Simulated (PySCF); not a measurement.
Isomers of C2H4CuNO (singlet state). Method used: PBE0-D3(BJ)/def2-SVP geometry optimisation, gas phase in PySCF 2.14.0. Energies are electronic, without zero-point or thermal terms, for one conformer each. No frequencies were run at this level. Point groups hold within 0.08 Å.

Task: Order them by energy at this level, lowest first, and give relative energies in kcal/mol.
A. Cu(NCMe)(OH) (`CC#[N]->[Cu][OH]`)
B. Cu(CNMe)(OH) (`C[N+]#[C-]->[Cu][OH]`)

Result: A (0.0), B (11.1).

```json
{"SMILES": "CC#[N]->[Cu][OH]", "E (Eh)": "-1848.25199", "E rel (kcal/mol)": "0.0", "dipole (D)": "9.15", "point group": "near Cs", "A, B, C (MHz)": "127081, 1161, 1159"}
{"SMILES": "C[N+]#[C-]->[Cu][OH]", "E (Eh)": "-1848.23438", "E rel (kcal/mol)": "11.1", "dipole (D)": "8.27", "point group": "near Cs", "A, B, C (MHz)": "127194, 1160, 1158"}
```

Task: How do the relative energies change in single points at B3LYP/pcSseg-1 (pcSseg-2 on Cu) (no added dispersion term) on the same geometries?

Result: 
| SMILES | PBE0-D3(BJ)/def2-SVP (kcal/mol) | B3LYP/pcSseg-1 (pcSseg-2 on Cu) (kcal/mol) | shift |
| --- | --- | --- | --- |
| CC#[N]->[Cu][OH] | 0.0 | 0.0 | 0.0 |
| C[N+]#[C-]->[Cu][OH] | 11.1 | 12.2 | +1.1 |

Each column counts from its own lowest isomer. The order is unchanged; the largest shift is 1.1 kcal/mol.

Wall time of the runs with 9 atoms in the input: B3LYP/pcSseg-1 Cu:pcSseg-2 NMR shielding (2 runs), 13 to 14 s each; PBE0-D3(BJ)/def2-SVP geometry optimisation (2 runs), 41 to 43 s each. They ran on one thread of Arm Neoverse V1 or Arm Neoverse V2. This isn't a like-for-like benchmark. The hosts were shared with other jobs, which can slow a run.
